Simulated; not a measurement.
A set of 12 reactions (hydrogenolysis), with CCSD(T)/CBS values in kJ/mol:

```json
{"reaction": "`N[CH](F)[SnH3]` + H₂ → `N[CH2][SnH3]` + H–F", "ΔE": "-76.8"}
{"reaction": "`C=C(C)[SiH2]F` + H₂ → `C=C(C)[SiH3]` + H–F", "ΔE": "113.4"}
{"reaction": "`CCc1ccccc1` + H₂ → `Cc1ccccc1` + CH₄", "ΔE": "-66.4"}
{"reaction": "`CSC(=O)CCl` + H₂ → `O=CCCl` + CH₃SH", "ΔE": "-4.8"}
{"reaction": "`CN[SiH](N)N` + H₂ → `N[SiH2]N` + CH₃NH₂", "ΔE": "52.5"}
{"reaction": "`OC(S)[SiH2]F` + H₂ → `F[SiH2]CS` + H₂O", "ΔE": "-112.9"}
{"reaction": "`[NH2][AlH][CH]([SiH3])Cl` + H₂ → `[NH2][AlH][CH2][SiH3]` + HCl", "ΔE": "-97.6"}
{"reaction": "`C[NH][GeH]([F])[O]C` + H₂ → `C[NH][GeH2][F]` + CH₃OH", "ΔE": "26.9"}
{"reaction": "`OC[SiH2][TeH]` + H₂ → `C[SiH2][TeH]` + H₂O", "ΔE": "-143.3"}
{"reaction": "`C[SiH2]S[SiH2]F` + H₂ → `C[SiH2]S[SiH3]` + H–F", "ΔE": "119.7"}
{"reaction": "`C[Si](N)(S)Cl` + H₂ → `C[SiH](S)Cl` + NH₃", "ΔE": "48.3"}
{"reaction": "`C=COCCO` + H₂ → `C=COCC` + H₂O", "ΔE": "-105.3"}
```

Isolated molecules relaxed with PBE0-D4/def2-TZVP; ΔE leaves out vibrations. CCSD(T)/CBS is the MP2 limit (def2-TZVPP, def2-QZVPP) plus CCSD(T) − MP2 in def2-TZVPP, frozen cores. This one scheme is used for every species. DFT in def2-TZVPP. B3LYP here is the variant with VWN-RPA as its local correlation; programs differ in this. def2 core potentials past Kr. For Ge, Sn, Te outer-core shells are correlated without core-valence functions, which leaves a few kJ/mol of doubt a bond. Scalar relativity is left out up to krypton. Each species was taken in one conformer, which may not be the lowest.

Task: Give the mean, mean absolute and largest difference (level minus CCSD(T)/CBS, kJ/mol) for: PBE-D4, PBE0-D4, B3LYP-D4, ωB97X-V, r2SCAN, PBE0, B3LYP, HF/def2-TZVPP, MP2/def2-TZVPP, SCS-MP2/def2-TZVPP, CCSD/def2-TZVPP, CCSD(T)/def2-TZVPP, HF/CBS(def2), CCSD/CBS(def2). (Estimate.)

Result: Computed: 
| level | mean | mean absolute | largest |
| --- | --- | --- | --- |
| PBE-D4 | 5.4 | 8.9 | 21.4 |
| PBE0-D4 | -0.1 | 5.3 | 9.8 |
| B3LYP-D4 | 4.7 | 5.7 | 17.8 |
| ωB97X-V | 3.1 | 5.0 | 17.2 |
| r2SCAN | 6.0 | 7.1 | 21.6 |
| PBE0 | -4.4 | 7.0 | -13.7 |
| B3LYP | -3.2 | 8.2 | 15.8 |
| HF/def2-TZVPP | -13.3 | 13.8 | -44.3 |
| MP2/def2-TZVPP | 2.8 | 3.7 | 9.4 |
| SCS-MP2/def2-TZVPP | 0.6 | 1.9 | 4.2 |
| CCSD/def2-TZVPP | -4.5 | 4.6 | -14.7 |
| CCSD(T)/def2-TZVPP | -0.2 | 2.4 | -4.6 |
| HF/CBS(def2) | -13.3 | 14.2 | -44.8 |
| CCSD/CBS(def2) | -4.3 | 4.3 | -11.9 |

The largest T1 diagnostic in the set is 0.014, for `CSC(=O)CCl` (customary mark 0.02).

CCSD(T)/CBS is a level of theory with its own doubt, and the functionals carry their triple-zeta basis error, so these figures describe this set and don't rank the functionals.

Wall-clock times of runs on species here (2 to 18 atoms): PBE-D4/def2-TZVPP single point (33 runs), 0.1 to 12 s each on 2 to 4 threads, plus one NVIDIA H100 GPU for 4 of the runs; CCSD(T)/def2-QZVPP single point (9 runs), 0.15 to 87 s each on 2 to 4 threads, plus one NVIDIA H100 GPU for one of the runs; MP2/def2-QZVPP single point (24 runs), 3.6 to 32 s each on 2 to 4 threads, plus one NVIDIA H100 GPU for 4 of the runs; PBE0-D4/def2-TZVP vibrational analysis (23 runs), 0.15 s to 3.3 min each on 2 to 4 threads, plus one NVIDIA H100 GPU for one of the runs. They ran on various AMD EPYC, Arm Neoverse and Intel Xeon processors (where recorded). Some hosts and some GPUs were shared with other jobs. The program was a development build.
